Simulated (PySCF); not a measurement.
Molecule: `C#Cc1ncccc1C`, C8H7N.

Bonds (- single, = double, # triple, : aromatic): C1#C2, C2-C3, C3:N4, N4:C5, C5:C6, C6:C7, C7:C8, C8-C9, C8:C3. C1 carries H10; C5 carries H11; C6 carries H12; C7 carries H13; C9 carries H14, H15, H16.

Frames of a GFN2-xTB Langevin trajectory at 300 K; GIAO PBE0/pcSseg-1 shieldings in PySCF 2.14.0 with density-fitted response routines, gas phase, non-relativistic; equivalent atoms averaged within each frame.

Referencing at the same level of theory: TMS for 13C (σ = 186.93 ppm) and 1H (σ = 31.72 ppm); 15N (σ = 267.73 ppm) against NH3. The references are static minima.

How do the shifts (ppm) fluctuate along the trajectory?

Answers


```tsv
time (fs)	C3	C8	C5	C7	C6	C1	C2	C9	N4	H11
optimised geometry	147.1	143.9	152.8	141.7	127.9	91.9	87.1	23.2	366.3	8.80
250	153.2	151.8	151.2	140.1	124.8	98.7	90.0	20.4	370.7	9.00
425	147.6	148.1	154.2	146.0	132.9	98.3	89.6	31.2	355.1	8.14
625	151.4	144.7	157.7	137.3	118.7	102.0	86.7	31.0	408.3	9.35
800	143.2	145.3	149.2	152.5	134.1	92.1	92.7	16.2	360.1	8.47
1000	148.2	138.4	151.4	135.5	126.2	90.2	91.4	19.5	360.3	7.98
mean of frames	148.7	145.7	152.8	142.3	127.4	96.2	90.1	23.6	370.9	8.59
standard deviation	3.8	4.9	3.3	7.0	6.3	4.9	2.3	7.0	21.7	0.58
```

5 frames give an uncertainty of the mean of about the standard deviation over 2.2 at best, since frames this close in time may not be independent; classical motion lacks zero-point vibration, and the reference would need the same averaging.

Timing: 6 timed runs behind this (PBE0/pcSseg-1 NMR shielding; inputs of 16 atoms) needed 21 to 28 s of wall time each (median 21 s), on one thread of Arm Neoverse V2. The hosts were shared with other jobs, which can slow a run.
